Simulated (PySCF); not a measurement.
**Two-component Hartree-Fock for Bk⁷⁴⁺ (berkelium, charge +74)**

Start: [Ar] 3d5; 3d3/2 filled at m_j = -3/2, -1/2, +1/2, +3/2; 3d5/2 filled at m_j = +5/2. Calculated with PySCF 2.14 in an even-tempered Gaussian basis (15 s from 28 bohr⁻², ratio 2.8; 13 p from 37 bohr⁻², ratio 2.8; 8 d from 37 bohr⁻², ratio 2.8; 3 f from 120 bohr⁻², ratio 3): generalised Hartree-Fock with the X2C-1e Hamiltonian and a Gaussian nucleus; one run each with spin-orbit coupling (SO) switched off, then screened by Boettger's factors.

```csv
spinor shell,electrons,"ε, spin-free (eV)","ε, screened SO (eV)",weight of nominal j (screened SO),"rms radius, screened SO (bohr)"
1s1/2,2,-138340.4,-138218.8,1.000,0.0140
2s1/2,2,-31202.2,-31157.5,1.000,0.0567
2p1/2,2,-26563.9,-30328.9,1.000,0.0473
2p3/2,4,-26563.9,-25261.9,1.000,0.0572
3s1/2,2,-11808.9,-11794.8,1.000,0.141
3p1/2,2,-10480.8,-11466.2,1.000,0.133
3d3/2,4,-9570.3,-9698.3,0.999,0.129
3d5/2,1,-9570.3,-9429.2,1.000,0.133
```

Question: Where does 3p3/2 lie, and what is the 3p spin-orbit splitting (screened SO)?

Answer: At -10127.1 eV, 1339.1 eV above 3p1/2.

```tsv
quantity	spin-free	screened SO
E (hartree)	-25929.79879	-26064.23127
M_J	5/2	5/2
⟨J²⟩	8.750	8.751
⟨L²⟩	0.000	7.389
⟨S²⟩	8.750	2.672
```

Each row is a mean over spinors that exchange with the open shell spreads, by up to 38.777 eV (3p3/2).

Breit and QED terms are absent; they matter most for the inner s and p1/2 levels.

Densities and radii are taken from the X2C orbitals without a picture-change correction, which distorts them close to the nucleus.

Without spin-orbit coupling the j labels of p, d and f shells carry no meaning; the spin-free column gives the mean over the occupied spinors of each nl shell.

Timing: of two timed runs behind this, the shorter needed 8 s of wall time and the longer 18 s, on one thread of Arm Neoverse N1. The hosts were shared with other jobs. Work shared with other runs, such as the integrals, isn't counted.
